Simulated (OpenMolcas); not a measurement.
## Cr4+: moving the ligands

Cr4+ with 6 ligands (cyanide (C-bound)) in octahedral coordination (Oh) at 1.93 Å. A charge of +0.333 e stands 2.8 Å behind each ligand. Ligand basis ANO-RCC-VDZP.
```
Cr    0.0000    0.0000    0.0000
C     1.9300    0.0000    0.0000
N     3.0900    0.0000    0.0000
C     0.0000    1.9300    0.0000
N     0.0000    3.0900    0.0000
C    -1.9300    0.0000    0.0000
N    -3.0900    0.0000    0.0000
C     0.0000   -1.9300    0.0000
N     0.0000   -3.0900    0.0000
C     0.0000    0.0000    1.9300
N     0.0000    0.0000    3.0900
C     0.0000    0.0000   -1.9300
N     0.0000    0.0000   -3.0900
```

```json
{
  "Program": "OpenMolcas 26.06",
  "Method": "SS-CASPT2, IPEA 0.25 Eh, imaginary shift 0.1 Eh (closed shells correlated: 3s 3p and the ligand valence shells)",
  "Basis": "ANO-RCC-VDZP [5s4p2d1f]",
  "Scalar Hamiltonian": "DKH2, point nucleus",
  "Active space": "2 electrons in 5 orbitals (3d)",
  "State averaging": "2S+1 = 3 even, 10 roots; 2S+1 = 1 even, 15 roots",
  "Spin-orbit coupling": "RASSI with atomic mean-field integrals over the reference wave functions"
}
```

Runs around this geometry, states (labels of O, the rotations of Oh). Energies in cm-1 above the lowest state or level, χT in cm3 K/mol; under a threefold ground state the first gap can be a small split of the lowest multiplet, not the spin-orbit step.

```json
{"R (Å)": "1.89", "Ground state": "3T1", "First state of that spin": "3T2 47670", "First gap with spin-orbit (degeneracies)": "2 (2, 3)", "χT at 300 K": "0.813", "First state of another spin": "2S+1 = 1: 7000"}
{"R (Å)": "1.93", "Ground state": "3T1", "First state of that spin": "3T2 44380", "First gap with spin-orbit (degeneracies)": "2 (2, 3)", "χT at 300 K": "0.804", "First state of another spin": "1T2 7530"}
{"R (Å)": "2.02", "Ground state": "3T1", "First state of that spin": "3T2 37970", "First gap with spin-orbit (degeneracies)": "3 (2, 3)", "χT at 300 K": "0.786", "First state of another spin": "1T2 8630"}
```

Taking the first state of the same spin as R^-n, n = -ln(37970 / 47670) / ln(2.02 / 1.89) = 3.4 between the shortest and longest distance.

Roots that are degenerate in the reference are averaged as groups; the widest CASPT2 spread within a group is 900 cm-1 (the 3-fold group of multiplicity 1 near 53900 cm-1 above the lowest state of its run, R = 1.89). Shifts and gaps below about the spread of the groups concerned are not significant. Over all roots computed the reference weight is 0.53 to 0.54 in R = 1.89, 0.53 to 0.54 in R = 1.93, 0.53 to 0.55 in R = 2.02; a low but even weight reflects the number of correlated electrons. An orbital triplet at a regular site is open to Jahn-Teller coupling, which can distort the site and quench the lowest spin-orbit gaps and is left out. Ligand-to-metal charge-transfer states are missing. With cyanide B can be far above the real value. With no ligand orbital active B as a rule stays too high, so bands that hang on it stand too high and its fall with covalency is understated. With one d shell and no ligand orbital active, 10Dq can be off by a tenth or more. No π* orbital is active, which lowers the field, and the bond length is a model value, so 10Dq can be off either way by tens of per cent, and charge-transfer states below the high d-d states are missing. The least metal-like active orbital is 71 % on the metal (Löwdin) and no ligand orbital is active, so the numbers are rough (holds for R = 1.89; R = 1.93). The least metal-like active orbital is 72 % on the metal (Löwdin) and no ligand orbital is active, so the numbers are rough (holds for R = 2.02). No measured value stands beside these numbers; the geometry was imposed, not optimised, and the real ion may take another.

A state without a sure symmetry label is named by its multiplicity alone.

Timing: 3 timed runs behind this (inputs of 13 atoms) needed 4.3 to 4.7 min of wall time each, on one thread of Arm Neoverse V1 or Arm Neoverse V2. Launch command: `OMP_NUM_THREADS=1 MOLCAS_MEM=2457 MOLCAS_PROJECT=a pymolcas a.inp > a.log`. The hosts were shared with other jobs.
